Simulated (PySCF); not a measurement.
PySCF job for Cl2GeH4OSi, SMILES Cl[SiH](Cl)[O][GeH3], ωB97X/def2-TZVP. Geometry optimised at B3LYP-D3(BJ)/def2-SVP. This is a generated structure with no PubChem entry under its InChIKey; it may be hypothetical. One conformer was computed; it need not be the lowest.

```python
import numpy as np
from pyscf import gto, scf, dft, lo
from pyscf.data import radii
from pyscf.prop.polarizability import rks as pol

mol = gto.M(
    atom='''
    Si    1.05646910    0.11679522   -0.75553706
    Cl    0.85519728    2.13683681   -0.33611066
    Cl    2.19393318   -0.72512352    0.75450602
    O    -0.41560205   -0.58152391   -0.80606583
    Ge   -1.82856890   -0.59696745    0.31854253
    H     1.74866826   -0.05321934   -2.04362316
    H    -2.85177065    0.40394333   -0.24085494
    H    -2.35286111   -2.03980064    0.28792177
    H    -1.33080057   -0.19003266    1.71651982
    ''',
    basis='def2-TZVP',
    charge=0,
    spin=0,
    max_memory=1600,
    verbose=4,
)
mf = dft.RKS(mol, xc='wb97x').density_fit(auxbasis='def2-universal-jkfit')
mf.grids.level = 3
mf.conv_tol = 1e-10
mf.max_cycle = 100
mf.kernel()
mf.analyze()

# [left out here: the lines that compute and print the populations, bond orders and multipoles]
```

Output:

```
[...]
MO #146 energy= 2.15227171316619   occ= 0
MO #147 energy= 2.18852544341603   occ= 0
MO #148 energy= 2.18968638828529   occ= 0
MO #149 energy= 2.19024600478208   occ= 0
MO #150 energy= 2.20510473900267   occ= 0
MO #151 energy= 2.24214001245954   occ= 0
MO #152 energy= 2.24981490030928   occ= 0
MO #153 energy= 2.29927567874609   occ= 0
MO #154 energy= 2.30139073526094   occ= 0
MO #155 energy= 2.31786867611373   occ= 0
MO #156 energy= 2.32670534886397   occ= 0
MO #157 energy= 2.3523597987211    occ= 0
MO #158 energy= 2.35881534466744   occ= 0
MO #159 energy= 2.37221775902901   occ= 0
MO #160 energy= 2.38769445513636   occ= 0
MO #161 energy= 2.4016556969654    occ= 0
MO #162 energy= 2.42466102865241   occ= 0
MO #163 energy= 2.43504237184728   occ= 0
MO #164 energy= 2.44361095431054   occ= 0
MO #165 energy= 2.47429572114663   occ= 0
MO #166 energy= 2.53643200920109   occ= 0
MO #167 energy= 2.58317796057524   occ= 0
MO #168 energy= 2.62148357546892   occ= 0
MO #169 energy= 2.6431307701373    occ= 0
MO #170 energy= 2.64890965960338   occ= 0
MO #171 energy= 2.69613477959264   occ= 0
MO #172 energy= 2.7042296913281    occ= 0
MO #173 energy= 2.71963650839709   occ= 0
MO #174 energy= 2.77158641374632   occ= 0
MO #175 energy= 2.7763647810329    occ= 0
MO #176 energy= 2.85954358441371   occ= 0
MO #177 energy= 2.93061760956246   occ= 0
MO #178 energy= 2.96632822892181   occ= 0
MO #179 energy= 2.99429522567893   occ= 0
MO #180 energy= 3.02634934144792   occ= 0
MO #181 energy= 3.03562403944593   occ= 0
MO #182 energy= 3.05865162551233   occ= 0
MO #183 energy= 3.07558155033033   occ= 0
MO #184 energy= 3.49893758276375   occ= 0
MO #185 energy= 3.5794740507113    occ= 0
MO #186 energy= 4.41272925813148   occ= 0
MO #187 energy= 4.41926781340156   occ= 0
MO #188 energy= 4.79757963658937   occ= 0
MO #189 energy= 5.2396267750936    occ= 0
MO #190 energy= 5.24046456855889   occ= 0
MO #191 energy= 5.28731910634903   occ= 0
MO #192 energy= 5.31001061811991   occ= 0
MO #193 energy= 5.36982254168765   occ= 0
MO #194 energy= 5.41722144360179   occ= 0
MO #195 energy= 5.47067614877353   occ= 0
MO #196 energy= 5.91525646504017   occ= 0
MO #197 energy= 6.29623451149805   occ= 0
MO #198 energy= 6.35707422688273   occ= 0
MO #199 energy= 6.53891103853541   occ= 0
MO #200 energy= 6.54909093188697   occ= 0
MO #201 energy= 6.69154334861061   occ= 0
MO #202 energy= 6.7608789772357    occ= 0
MO #203 energy= 6.97180435320303   occ= 0
MO #204 energy= 7.16022730215229   occ= 0
MO #205 energy= 10.7530421777558   occ= 0
MO #206 energy= 10.8318765521857   occ= 0
MO #207 energy= 10.8357147321509   occ= 0
MO #208 energy= 10.8406096641531   occ= 0
MO #209 energy= 10.8744661448357   occ= 0
MO #210 energy= 11.171278159751    occ= 0
MO #211 energy= 11.5939483329994   occ= 0
MO #212 energy= 24.8470894303919   occ= 0
MO #213 energy= 25.1496824789791   occ= 0
MO #214 energy= 43.7022859964813   occ= 0
 ** Mulliken pop on meta-lowdin orthogonal AOs  **
 ** Mulliken pop  **
pop of  0 Si 1s           1.99999
pop of  0 Si 2s           1.99971
pop of  0 Si 3s           0.92246
pop of  0 Si 4s           0.00806
pop of  0 Si 5s           0.00033
pop of  0 Si 2px          1.99988
pop of  0 Si 2py          1.99987
pop of  0 Si 2pz          1.99988
pop of  0 Si 3px          0.57006
pop of  0 Si 3py          0.55753
pop of  0 Si 3pz          0.72976
pop of  0 Si 4px          0.01119
pop of  0 Si 4py          0.01553
pop of  0 Si 4pz          0.01399
pop of  0 Si 5px          0.00217
pop of  0 Si 5py          0.00108
pop of  0 Si 5pz          0.00071
pop of  0 Si 6px          0.00019
pop of  0 Si 6py          0.00006
pop of  0 Si 6pz          0.00005
pop of  0 Si 3dxy         0.01442
pop of  0 Si 3dyz         0.01279
pop of  0 Si 3dz^2        0.01309
pop of  0 Si 3dxz         0.01785
pop of  0 Si 3dx2-y2      0.01647
pop of  0 Si 4dxy         0.00266
pop of  0 Si 4dyz         0.00149
pop of  0 Si 4dz^2        0.00272
pop of  0 Si 4dxz         0.00431
pop of  0 Si 4dx2-y2      0.00390
pop of  0 Si 4f-3         0.00144
pop of  0 Si 4f-2         0.00052
pop of  0 Si 4f-1         0.00077
pop of  0 Si 4f+0         0.00107
pop of  0 Si 4f+1         0.00143
pop of  0 Si 4f+2         0.00102
pop of  0 Si 4f+3         0.00147
pop of  1 Cl 1s           1.99999
pop of  1 Cl 2s           1.99974
pop of  1 Cl 3s           1.85575
pop of  1 Cl 4s           0.00159
pop of  1 Cl 5s           0.00019
pop of  1 Cl 2px          1.99993
pop of  1 Cl 2py          1.99991
pop of  1 Cl 2pz          1.99993
pop of  1 Cl 3px          1.92109
pop of  1 Cl 3py          1.58255
pop of  1 Cl 3pz          1.91785
pop of  1 Cl 4px          0.00112
pop of  1 Cl 4py          0.00229
pop of  1 Cl 4pz          0.00164
pop of  1 Cl 5px          0.00014
pop of  1 Cl 5py          0.00081
pop of  1 Cl 5pz          0.00016
pop of  1 Cl 6px          0.00009
pop of  1 Cl 6py          0.00019
pop of  1 Cl 6pz          0.00012
pop of  1 Cl 3dxy         0.00405
pop of  1 Cl 3dyz         0.00460
pop of  1 Cl 3dz^2        0.00317
pop of  1 Cl 3dxz         0.00030
pop of  1 Cl 3dx2-y2      0.00941
pop of  1 Cl 4dxy         0.00046
pop of  1 Cl 4dyz         0.00050
pop of  1 Cl 4dz^2        0.00021
pop of  1 Cl 4dxz         0.00006
pop of  1 Cl 4dx2-y2      0.00050
pop of  1 Cl 4f-3         0.00059
pop of  1 Cl 4f-2         0.00007
pop of  1 Cl 4f-1         0.00035
pop of  1 Cl 4f+0         0.00017
pop of  1 Cl 4f+1         0.00003
pop of  1 Cl 4f+2         0.00031
pop of  1 Cl 4f+3         0.00037
pop of  2 Cl 1s           1.99999
pop of  2 Cl 2s           1.99974
pop of  2 Cl 3s           1.85480
pop of  2 Cl 4s           0.00161
pop of  2 Cl 5s           0.00019
pop of  2 Cl 2px          1.99993
pop of  2 Cl 2py          1.99993
pop of  2 Cl 2pz          1.99992
pop of  2 Cl 3px          1.81930
pop of  2 Cl 3py          1.86218
pop of  2 Cl 3pz          1.73721
pop of  2 Cl 4px          0.00159
pop of  2 Cl 4py          0.00139
pop of  2 Cl 4pz          0.00217
pop of  2 Cl 5px          0.00034
pop of  2 Cl 5py          0.00023
pop of  2 Cl 5pz          0.00054
pop of  2 Cl 6px          0.00013
pop of  2 Cl 6py          0.00010
pop of  2 Cl 6pz          0.00016
pop of  2 Cl 3dxy         0.00326
pop of  2 Cl 3dyz         0.00522
pop of  2 Cl 3dz^2        0.00395
pop of  2 Cl 3dxz         0.00731
pop of  2 Cl 3dx2-y2      0.00201
pop of  2 Cl 4dxy         0.00027
pop of  2 Cl 4dyz         0.00039
pop of  2 Cl 4dz^2        0.00045
pop of  2 Cl 4dxz         0.00041
pop of  2 Cl 4dx2-y2      0.00022
pop of  2 Cl 4f-3         0.00012
pop of  2 Cl 4f-2         0.00051
pop of  2 Cl 4f-1         0.00028
pop of  2 Cl 4f+0         0.00020
pop of  2 Cl 4f+1         0.00044
pop of  2 Cl 4f+2         0.00025
pop of  2 Cl 4f+3         0.00010
pop of  3 O 1s            1.99996
pop of  3 O 2s            1.64257
pop of  3 O 3s            0.00162
pop of  3 O 4s            0.00096
pop of  3 O 5s            0.00011
pop of  3 O 2px           1.57335
pop of  3 O 2py           1.81062
pop of  3 O 2pz           1.76143
pop of  3 O 3px           0.00186
pop of  3 O 3py           0.00540
pop of  3 O 3pz           0.00547
pop of  3 O 4px           0.00218
pop of  3 O 4py           0.00086
pop of  3 O 4pz           0.00082
pop of  3 O 3dxy          0.00217
pop of  3 O 3dyz          0.00136
pop of  3 O 3dz^2         0.00176
pop of  3 O 3dxz          0.00169
pop of  3 O 3dx2-y2       0.00183
pop of  3 O 4dxy          0.00034
pop of  3 O 4dyz          0.00020
pop of  3 O 4dz^2         0.00022
pop of  3 O 4dxz          0.00026
pop of  3 O 4dx2-y2       0.00030
pop of  3 O 4f-3          0.00034
pop of  3 O 4f-2          0.00009
pop of  3 O 4f-1          0.00002
pop of  3 O 4f+0          0.00008
pop of  3 O 4f+1          0.00021
pop of  3 O 4f+2          0.00019
pop of  3 O 4f+3          0.00027
pop of  4 Ge 1s           1.99998
pop of  4 Ge 2s           1.99968
pop of  4 Ge 3s           1.99899
pop of  4 Ge 4s           1.10178
pop of  4 Ge 5s           0.00374
pop of  4 Ge 6s           0.00108
pop of  4 Ge 2px          1.99995
pop of  4 Ge 2py          1.99995
pop of  4 Ge 2pz          1.99995
pop of  4 Ge 3px          1.99979
pop of  4 Ge 3py          1.99983
pop of  4 Ge 3pz          1.99980
pop of  4 Ge 4px          0.61196
pop of  4 Ge 4py          0.86241
pop of  4 Ge 4pz          0.69985
pop of  4 Ge 5px          0.00837
pop of  4 Ge 5py          0.01075
pop of  4 Ge 5pz          0.01104
pop of  4 Ge 6px          0.00019
pop of  4 Ge 6py          0.00020
pop of  4 Ge 6pz          0.00020
pop of  4 Ge 3dxy         1.99923
pop of  4 Ge 3dyz         1.99936
pop of  4 Ge 3dz^2        1.99924
pop of  4 Ge 3dxz         1.99907
pop of  4 Ge 3dx2-y2      1.99921
pop of  4 Ge 4dxy         0.00581
pop of  4 Ge 4dyz         0.00240
pop of  4 Ge 4dz^2        0.00569
pop of  4 Ge 4dxz         0.00387
pop of  4 Ge 4dx2-y2      0.00379
pop of  4 Ge 5dxy         0.00216
pop of  4 Ge 5dyz         0.00109
pop of  4 Ge 5dz^2        0.00199
pop of  4 Ge 5dxz         0.00096
pop of  4 Ge 5dx2-y2      0.00148
pop of  4 Ge 6dxy         0.00059
pop of  4 Ge 6dyz         0.00017
pop of  4 Ge 6dz^2        0.00043
pop of  4 Ge 6dxz         0.00034
pop of  4 Ge 6dx2-y2      0.00040
pop of  4 Ge 4f-3         0.00053
pop of  4 Ge 4f-2         0.00034
pop of  4 Ge 4f-1         0.00020
pop of  4 Ge 4f+0         0.00049
pop of  4 Ge 4f+1         0.00060
pop of  4 Ge 4f+2         0.00018
pop of  4 Ge 4f+3         0.00058
pop of  5 H 1s            1.08848
pop of  5 H 2s            0.00528
pop of  5 H 3s            0.00117
pop of  5 H 2px           0.00144
pop of  5 H 2py           0.00033
pop of  5 H 2pz           0.00456
pop of  6 H 1s            1.05718
pop of  6 H 2s            0.00372
pop of  6 H 3s            0.00050
pop of  6 H 2px           0.00132
pop of  6 H 2py           0.00142
pop of  6 H 2pz           0.00058
pop of  7 H 1s            1.05382
pop of  7 H 2s            0.00383
pop of  7 H 3s            0.00043
pop of  7 H 2px           0.00035
pop of  7 H 2py           0.00284
pop of  7 H 2pz           0.00006
pop of  8 H 1s            1.05990
pop of  8 H 2s            0.00370
pop of  8 H 3s            0.00059
pop of  8 H 2px           0.00050
pop of  8 H 2py           0.00027
pop of  8 H 2pz           0.00258
 [note: PySCF takes these on meta-Lowdin orbitals]
 ** Mulliken atomic charges  **
charge of    0Si =      1.07012
charge of    1Cl =     -0.31021
charge of    2Cl =     -0.30684
charge of    3O =     -0.81853
charge of    4Ge =      0.66031
charge of    5H =     -0.10125
charge of    6H =     -0.06472
charge of    7H =     -0.06133
charge of    8H =     -0.06754
Dipole moment(X, Y, Z, Debye): -1.82494, -0.64075,  0.03506
Mulliken charges [ 0.5965 -0.2252 -0.2218 -0.4762  0.2706 -0.009   0.0187  0.0183  0.0281] spin [0. 0. 0. 0. 0. 0. 0. 0. 0.]
lowdin charges [-0.4908  0.2124  0.2156 -0.1202  0.3967 -0.0384 -0.06   -0.0596 -0.0558] spin [0. 0. 0. 0. 0. 0. 0. 0. 0.]
meta_lowdin charges [ 1.0701 -0.3102 -0.3068 -0.8185  0.6603 -0.1013 -0.0647 -0.0613 -0.0675] spin [0. 0. 0. 0. 0. 0. 0. 0. 0.]
IAO charges [ 1.191  -0.3345 -0.3321 -0.8646  0.7679 -0.1372 -0.0974 -0.0934 -0.0998] spin [0. 0. 0. 0. 0. 0. 0. 0. 0.]
bond order Si1-Cl2: Mayer 1.161, Wiberg (Lowdin) 1.794
bond order Si1-Cl3: Mayer 1.173, Wiberg (Lowdin) 1.808
bond order Si1-O4: Mayer 1.263, Wiberg (Lowdin) 1.727
bond order Si1-Ge5: Mayer 0.056, Wiberg (Lowdin) 0.183
bond order O4-Ge5: Mayer 0.864, Wiberg (Lowdin) 1.276
bond order Si1-H6: Mayer 0.947, Wiberg (Lowdin) 0.936
bond order Ge5-H7: Mayer 0.953, Wiberg (Lowdin) 0.976
bond order Ge5-H8: Mayer 0.955, Wiberg (Lowdin) 0.976
bond order Ge5-H9: Mayer 0.951, Wiberg (Lowdin) 0.969
dipole / D [-1.8249 -0.6407  0.0351] traceless quadrupole (Buckingham) / D A [[ 3.1551  0.9212 -4.6446]
 [ 0.9212 -3.5978 -0.5434]
 [-4.6446 -0.5434  0.4427]]
ESP charges [ 0.0997 -0.0918 -0.0888 -0.2308  0.3055  0.0655 -0.0209 -0.0206 -0.0177]
Isotropic polarizability 76.3656989146
Polarizability anisotropy 10.1350266344
 [note: both in bohr^3. PySCF forms this anisotropy from the diagonal elements alone, in the input axes; the rotation-invariant anisotropy is larger, as it also takes in the off-diagonal ones (xy -0.21, xz 1.72, yz -3.31)]
```

The run converged.
